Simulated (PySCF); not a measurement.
Ru(NH3)2(CO)3, C3H6N2O3Ru (singlet state).
Bonds: Ru1–N2, Ru1–N6, Ru1–C10, Ru1–C12, Ru1–C14, C10–O11, C12–O13, C14–O15. Hydrogens: H3, H4, H5 on N2; H7, H8, H9 on N6.

Method: PySCF 2.14.0, PBE0-D3(BJ)/def2-SVP geometry optimisation, gas phase, def2 core potentials past Kr; density fitting, grid level 1; the optimiser is geomeTRIC in internal coordinates, started from a GFN2-xTB structure with every atom displaced at random (about 0.03 Å).

Step 0: E = -14891.0874 eV
```
atom  x, y, z in Å  |  force x, y, z in eV/Å
Ru1     0.6255   -0.0527    0.2570   -3.457   3.725  -1.558
N2     -1.6172   -0.1194    1.0831    1.406  -2.597  -0.814
H3     -2.1514   -0.9762    0.8425    0.372   0.864   0.226
H4     -2.0960    0.6883    0.8326   -1.353   1.809  -0.661
H5     -1.4477   -0.1008    2.0656    0.082  -0.079   0.960
N6     -0.3940    0.0394   -2.0513    3.037  -1.193   0.378
H7     -1.2493   -0.4187   -2.2244   -1.326  -0.578  -0.400
H8      0.3812   -0.4730   -2.5652   -1.397   0.920   0.777
H9     -0.4081    0.9899   -2.3455   -0.140   0.857  -0.466
C10     2.3952    0.1190    0.0823   -0.670  -1.083   0.156
O11     3.5258    0.1810   -0.0297    2.195   0.457  -0.251
C12     0.5548    1.8097    0.8165   -0.035   0.981   1.150
O13     0.4075    2.8531    1.3230    0.221  -1.461  -0.821
C14     0.6720   -1.7681    0.7349    1.730  -4.844   2.609
O15     0.7689   -2.8477    1.2228   -0.664   2.223  -1.285
```

Step 1: E = -14891.6788 eV
```
atom  x, y, z in Å  |  force x, y, z in eV/Å
Ru1     0.5836   -0.0222    0.2523   -0.393   0.946  -0.169
N2     -1.6272   -0.0853    0.9988    0.850  -0.102  -0.252
H3     -2.1493   -0.9209    0.7493   -0.082   0.044  -0.006
H4     -2.1367    0.7473    0.7237   -0.187   0.023   0.002
H5     -1.4933   -0.0724    2.0060   -0.128   0.005   0.073
N6     -0.4304    0.0113   -2.0180    0.537  -0.102   0.602
H7     -1.3051   -0.4700   -2.1942   -0.118   0.058  -0.120
H8      0.3098   -0.4763   -2.5168   -0.071   0.026  -0.084
H9     -0.4688    0.9669   -2.3546   -0.130   0.019  -0.139
C10     2.4050    0.1154    0.0780   -0.305  -0.261  -0.336
O11     3.5488    0.2100   -0.0370    0.164   0.066   0.089
C12     0.5889    1.7951    0.8960   -0.308  -0.566   0.089
O13     0.4892    2.8133    1.4328    0.153   0.013  -0.041
C14     0.7747   -1.8105    0.7856    0.082  -0.930   0.662
O15     0.8781   -2.8777    1.2421   -0.065   0.760  -0.369
```

**Question.** Estimate the geometry and energy of step 2. (The exact step hangs on the optimiser's Hessian estimate; all steps are aligned on step 1, rigid shifts and turns removed.)

**Answer.** E = -14891.7818 eV, largest force 0.474 eV/Å
```
atom  x, y, z in Å  |  force x, y, z in eV/Å
Ru1     0.5501    0.0055    0.2361   -0.279  -0.016  -0.067
N2     -1.5721   -0.0831    0.9577    0.204   0.246  -0.032
H3     -2.0881   -0.9188    0.7040   -0.113  -0.104  -0.029
H4     -2.1149    0.7386    0.6886   -0.009  -0.154   0.080
H5     -1.4618   -0.0737    1.9711   -0.145   0.001  -0.047
N6     -0.4132    0.0073   -1.9736    0.047   0.110   0.371
H7     -1.2919   -0.4727   -2.1627    0.061   0.071  -0.039
H8      0.3187   -0.4781   -2.4764    0.119  -0.114  -0.217
H9     -0.4673    0.9551   -2.3397   -0.051  -0.072  -0.047
C10     2.3675    0.1186    0.0206    0.227   0.073  -0.314
O11     3.5138    0.2152   -0.0980   -0.150  -0.057   0.075
C12     0.5575    1.7663    0.9277    0.008  -0.433  -0.057
O13     0.4943    2.7720    1.4893    0.032   0.424   0.208
C14     0.7396   -1.7883    0.8174    0.005   0.356  -0.073
O15     0.8353   -2.8401    1.2818    0.044  -0.331   0.187
```

The energy changes by -0.1030 eV. The first-order estimate −F·Δx gives -0.1680 eV and the mean of the old and new forces, exact on a quadratic surface, -0.1014 eV. The step makes an angle of 71° with the force vector and moves no atom by more than 0.076 Å.

The cost below is that of the whole optimisation. The run took 4.9 min wall on one thread, Arm Neoverse V1 (aarch64), on a shared host, and the process peaked at 0.72 GiB of memory.
